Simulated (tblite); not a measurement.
Compound: C5H9BCl2Si.
Atom-mapped SMILES: `[Cl:1][B:2]([Cl:3])[Si@H:4]1[CH2:5][CH2:6][C:7]12[CH2:8][CH2:9]2` (hydrogens: H10 on Si4; H11, H12 on C5; H13, H14 on C6; H15, H16 on C8; H17, H18 on C9)

Computed with GFN2-xTB (tblite), gas phase: L-BFGS steps from a force-field or distance-geometry start until the largest atomic force falls under 0.01 eV/Å.

Geometry at step 13:
```
atom  x, y, z in Å
Cl1     2.0373   -0.6489    2.5672
B2      2.3449    0.3958    1.2381
Cl3     3.4551    1.6860    1.4877
Si4     1.2986    0.1575   -0.4279
C5      0.6749   -1.6279   -0.8168
C6     -0.7731   -1.2786   -0.4045
C7     -0.5753    0.2112   -0.1259
C8     -1.5076    1.2790   -0.6215
C9     -1.3760    1.0334    0.8438
H10     1.6629    0.9802   -1.6030
H11     1.1161   -2.4225   -0.2152
H12     0.7523   -1.9424   -1.8581
H13    -1.0842   -1.8346    0.4839
H14    -1.4868   -1.4575   -1.2099
H15    -1.0715    2.1733   -1.0411
H16    -2.4160    0.9697   -1.1177
H17    -0.8584    1.7663    1.4476
H18    -2.2021    0.5664    1.3615
```

**Question.** What forces act on the atoms?

**Answer.** 
```json
{"atom": "Cl1", "Fx (eV/Å)": "0.038", "Fy (eV/Å)": "-0.014", "Fz (eV/Å)": "0.050"}
{"atom": "B2", "Fx (eV/Å)": "-0.039", "Fy (eV/Å)": "0.000", "Fz (eV/Å)": "-0.072"}
{"atom": "Cl3", "Fx (eV/Å)": "0.020", "Fy (eV/Å)": "-0.003", "Fz (eV/Å)": "-0.006"}
{"atom": "Si4", "Fx (eV/Å)": "0.069", "Fy (eV/Å)": "-0.005", "Fz (eV/Å)": "-0.083"}
{"atom": "C5", "Fx (eV/Å)": "0.086", "Fy (eV/Å)": "0.002", "Fz (eV/Å)": "-0.044"}
{"atom": "C6", "Fx (eV/Å)": "0.078", "Fy (eV/Å)": "0.047", "Fz (eV/Å)": "0.019"}
{"atom": "C7", "Fx (eV/Å)": "-0.136", "Fy (eV/Å)": "0.025", "Fz (eV/Å)": "0.002"}
{"atom": "C8", "Fx (eV/Å)": "-0.002", "Fy (eV/Å)": "-0.041", "Fz (eV/Å)": "-0.098"}
{"atom": "C9", "Fx (eV/Å)": "0.039", "Fy (eV/Å)": "-0.074", "Fz (eV/Å)": "0.051"}
{"atom": "H10", "Fx (eV/Å)": "0.044", "Fy (eV/Å)": "-0.129", "Fz (eV/Å)": "0.111"}
{"atom": "H11", "Fx (eV/Å)": "-0.069", "Fy (eV/Å)": "0.064", "Fz (eV/Å)": "-0.009"}
{"atom": "H12", "Fx (eV/Å)": "-0.030", "Fy (eV/Å)": "0.103", "Fz (eV/Å)": "0.117"}
{"atom": "H13", "Fx (eV/Å)": "-0.036", "Fy (eV/Å)": "0.092", "Fz (eV/Å)": "-0.124"}
{"atom": "H14", "Fx (eV/Å)": "-0.021", "Fy (eV/Å)": "-0.040", "Fz (eV/Å)": "0.100"}
{"atom": "H15", "Fx (eV/Å)": "-0.035", "Fy (eV/Å)": "0.036", "Fz (eV/Å)": "0.023"}
{"atom": "H16", "Fx (eV/Å)": "-0.028", "Fy (eV/Å)": "-0.006", "Fz (eV/Å)": "0.027"}
{"atom": "H17", "Fx (eV/Å)": "0.004", "Fy (eV/Å)": "-0.005", "Fz (eV/Å)": "-0.024"}
{"atom": "H18", "Fx (eV/Å)": "0.016", "Fy (eV/Å)": "-0.051", "Fz (eV/Å)": "-0.039"}
```

The largest, 0.18 eV/Å, acts on H10; the rms over all components is 0.060 eV/Å. The forces sum to zero within rounding, as they must for an isolated molecule in no field.

**Question.** Give the force on H10 in Eh/bohr and in nN.

**Answer.** 0.176 eV/Å ÷ 51.422 = 0.00342 Eh/bohr, and 0.176 eV/Å × 1.602 = 0.28 nN.

**Question.** How far is this geometry from the end of the optimisation?

**Answer.** 0.031 eV above it, and 0.282 Å rms away after alignment. The bonds farthest from their final lengths, with half the difference of the two atoms' forces along the bond (positive lengthens):

```
   bond  now (Å)  final (Å)  force along bond (eV/Å)
Si4–H10    1.480      1.473                    -0.11
 Si4–C5    1.931      1.925                    -0.01
 Si4–C7    1.899      1.904                    +0.11
 C5–H12    1.091      1.086                    -0.10
  C5–C6    1.546      1.541                    +0.02
  C6–C7    1.528      1.525                    -0.03
```

The angle farthest from its final value is Si4–C7–C8, 125.5° against 130.6°.

The cost below is that of the whole relaxation. Time: 1.8 s wall. Hardware: one thread, Arm Neoverse N1 (aarch64), shared host with 64 logical CPUs at a one-minute load of 56.
